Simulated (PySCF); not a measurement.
## Spinor energies of Fm⁸⁴⁺ (fermium, charge +84)

Start: [Ne] 3s2 3p4; 3p1/2 filled at m_j = -1/2, +1/2; 3p3/2 filled at m_j = +1/2, +3/2. Calculated with PySCF 2.14 in an uncontracted even-tempered set (17 s from 36 bohr⁻², ratio 2.4; 15 p from 47 bohr⁻², ratio 2.4; 4 d from 160 bohr⁻², ratio 2.6; 4 f from 240 bohr⁻², ratio 2.6): generalised Hartree-Fock with the X2C-1e Hamiltonian and a Gaussian nucleus; one run each with spin-orbit coupling (SO) switched off, then screened by Boettger's factors.

| spinor shell | electrons | ε, spin-free (eV) | ε, screened SO (eV) | weight of nominal j (screened SO) | rms radius, screened SO (bohr) |
| --- | --- | --- | --- | --- | --- |
| 1s1/2 | 2 | -151131.0 | -150979.6 | 1.000 | 0.0133 |
| 2s1/2 | 2 | -35707.5 | -35654.6 | 1.000 | 0.0537 |
| 2p1/2 | 2 | -30344.1 | -34808.0 | 1.000 | 0.0446 |
| 3s1/2 | 2 | -14161.3 | -14143.7 | 1.000 | 0.131 |
| 3p1/2 | 2 | -12643.2 | -13825.5 | 1.000 | 0.123 |
| 3p3/2 | 2 | -12643.2 | -12226.8 | 1.000 | 0.140 |

Task: Where does 2p3/2 lie, and what is the 2p spin-orbit splitting (screened SO)?

Result: At -28850.2 eV, 5957.7 eV above 2p1/2.

```
   quantity     spin-free   screened SO
E (hartree)  -25025.34022  -25201.79567
        M_J             2             2
       ⟨J²⟩         6.000         6.000
       ⟨L²⟩         2.000         3.462
       ⟨S²⟩         2.000         1.497
```

Each row is a mean over spinors that exchange with the open shell spreads, by up to 55.339 eV (3s1/2).

Breit and QED terms are absent; they matter most for the inner s and p1/2 levels.

Densities and radii are taken from the X2C orbitals without a picture-change correction, which distorts them close to the nucleus.

Without spin-orbit coupling the j labels of p, d and f shells carry no meaning; the spin-free column gives the mean over the occupied spinors of each nl shell.

Timing: of two timed runs behind this, the shorter needed 6.5 s of wall time and the longer 11 s, on one thread of Arm Neoverse N1. The hosts were shared, so the times are rough. Work shared with other runs, such as the integrals, isn't counted.
